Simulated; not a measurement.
Total energies of (Me2Ga-mu-SbH2)2 (C₄H₁₆Ga₂Sb₂) from the program at PBE-D4/def2-SVP, gas phase (1 Eh = 27.2114 eV = 2625.5 kJ/mol). The reference geometry is relaxed at r2SCAN-D4/def2-SVP.

```xyz
24

Ga   -1.2611    0.5305   -0.0226
C    -2.5369   -0.6441   -0.9713
C    -1.7222    2.2493    0.8422
Sb    0.7422    1.3073   -2.0009
Ga    1.2038   -0.6483   -0.0528
C     1.0577   -2.3986   -0.9597
C     2.8769    0.1258    0.6655
Sb   -0.5064   -0.8215    2.3087
H    -3.2516   -1.0891   -0.2590
H    -3.1118   -0.0502   -1.7007
H    -2.0397   -1.4628   -1.5145
H    -2.0819    2.9566    0.0774
H    -2.5292    2.1100    1.5805
H    -0.8580    2.7043    1.3493
H    -0.9047    1.6083   -2.3919
H     0.8280    2.7257   -1.0427
H     1.5443   -3.1736   -0.3450
H     1.5707   -2.3693   -1.9354
H     0.0138   -2.7045   -1.1304
H     2.7227    1.1313    1.0853
H     3.6467    0.1881   -0.1214
H     3.2641   -0.5242    1.4668
H     0.6975   -2.0344    2.1207
H     0.6350    0.2833    2.9519
```

| state | geometry | energy (Eh) |
| --- | --- | --- |
| charge 0 singlet | reference | -4490.86465 |
| charge 1 doublet | reference | -4490.57961 |
| charge 1 doublet | relaxed at r2SCAN-D4/def2-SVP | -4490.60223 |
| free Ga atom (doublet) | – | -1924.26790 |
| free C atom (triplet) | – | -37.75124 |
| free Sb atom (quartet) | – | -240.20171 |
| free H atom (doublet) | – | -0.49863 |

In the def2 sets Sb takes a core potential; there is no spin–orbit coupling.

(1) Work out the vertical ionisation energy to the doublet.

(2) How much does the charge 1 doublet relax, and what is the adiabatic ionisation energy?

(3) What is the binding energy per atom against free atoms?

(1) E(charge 1 doublet) − E(charge 0 singlet) = -4490.57961 − (-4490.86465) = 0.28504 Eh = 7.76 eV. For comparison, −ε of the highest occupied level is 5.55 eV at this level, 2.21 eV less.

(2) Relaxation: -4490.57961 − (-4490.60223) = 0.02262 Eh = 0.62 eV. Adiabatic ionisation energy: 0.26242 Eh = 7.14 eV, without zero-point energy. 

(3) Atoms: 2 × (-1924.26790) + 4 × (-37.75124) + 2 × (-240.20171) + 16 × (-0.49863) = -4487.92226 Eh. Binding: -4487.92226 − (-4490.86465) = 2.94239 Eh = 80.07 eV, or 3.34 eV for each of 24 atoms (no zero-point energy, no counterpoise term).

Run times: 3 timed runs behind this (PBE-D4/def2-SVP single point; inputs of 24 atoms) took 4.7 to 12 s of wall time each, on 4 threads of Arm Neoverse V2. Launch command: `dft run in.yaml --threads 4 --pin off --events-out ev --progress --plain --max-ram 6963MiB`. The hosts were shared, and the program was a development build.
